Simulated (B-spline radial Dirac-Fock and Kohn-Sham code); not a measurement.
**X-ray lines that fill the 2p3/2 vacancy in At³⁺**

System: At³⁺, configuration [Xe] 4f14 5d10 6s2 6p2.

The computed values come from a radial finite-basis atomic code: independent-particle radiative and Coulomb Auger rates from relativistic LDA hole-state orbitals, with Dirac-Fock energies.

```
        line  multipole  energy (eV)  width (meV)  share (%)
  Lℓ (L3-M1)         E1       9887.4          101       4.13
       L3-M2         E2      10206.0         1.23     0.0501
       L3-M3         E2      10791.1         1.11     0.0453
 Lα2 (L3-M4)         E1      11303.8          193       7.86
 Lα1 (L3-M5)         E1      11424.9         1700       69.2
 Lβ6 (L3-N1)         E1      13161.6         25.5       1.04
Lβ15 (L3-N4)         E1      13676.0         36.6       1.49
 Lβ2 (L3-N5)         E1      13703.4          332       13.5
       L3-N7         E2      14007.8         1.95     0.0794
 Lβ7 (L3-O1)         E1      14008.7         5.92      0.241
       L3-O4         E1      14167.3         5.59      0.228
 Lβ5 (L3-O5)         E1      14171.3         50.4       2.06
       L3-P1         E1      14195.8         1.10     0.0446
```

The listed lines hold 100.0 % of the radiative rate. The radiative width is 2.45 eV in the length form and 2.49 eV in the velocity form; the two differ because the transition energies are not eigenvalue differences of the potential that gave the orbitals.
